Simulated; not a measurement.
1s eigenvalue (eV) across the periodic table, neutral atoms in their NIST ground configurations, period by period with the f blocks last; some elements are not shown. All-electron calculation, scalar-relativistic Kohn-Sham, BLYP, spin-polarised, spherical densities, finite nucleus; open shells are filled with parallel spins first (spin-orbit coupling, left out, can overturn this in heavy ions); Fermi nuclear charge, rms radius of each element as measured or else 0.836 A^(1/3) + 0.57 fm. Program: a radial shooting solver on a logarithmic mesh with Libxc functionals.

Li -51.955  Be -106.58  B -180.98  C -273.61  N -384.71  O -515.53  F -664.47  Ne -831.76
Mg -1260.7  Al -1512.2  Si -1787.0  P -2085.1  S -2407.3  Cl -2752.9  Ar -3122.0
K -3523.8  Ca -3951.1  Sc -4399.0  Ti -4870.5  V -5366.1  Cr -5881.7  Mn -6430.5  Fe -7000.5  Co -7595.1  Ni -8214.5  Cu -8853.7  Zn -9528.3  Ga -10233  Ge -10964  As -11722  Se -12508  Br -13321  Kr -14162
Rb -15037  Sr -15940  Zr -17828  Nb -18811  Mo -19825  Tc -20871  Ru -21940  Rh -23042  Pd -24170  Ag -25333  Cd -26529  In -27757  Sn -29017  Sb -30308  Te -31631  I -32987  Xe -34375
Cs -35802  Ba -37261  Lu -63232  Hf -65272  Ta -67353  W -69477  Re -71643  Os -73853  Ir -76108  Pt -78404  Au -80749  Hg -83144  Tl -85589  Pb -88082  Bi -90625  Po -93219  At -95866  Rn -98560
Fr -101320  Ra -104130  Lr -153760  Rf -157660  Db -161640  Sg -165710  Bh -169880  Hs -174140
La -38753  Ce -40272  Pr -41817  Nd -43403  Pm -45023  Sm -46677  Eu -48367  Gd -50100  Tb -51857  Dy -53656  Ho -55494  Er -57368  Tm -59282  Yb -61234
Ac -107000  Th -109920  Pa -112900  U -115930  Np -119030  Pu -122180  Am -125410  Cm -128710  Bk -132070  Cf -135500  Es -139000  Fm -142570  Md -146220  No -149950

Run times: 104 timed runs behind this took 0.18 to 0.89 s of wall time each (median 0.34 s), on one thread (processor not recorded).
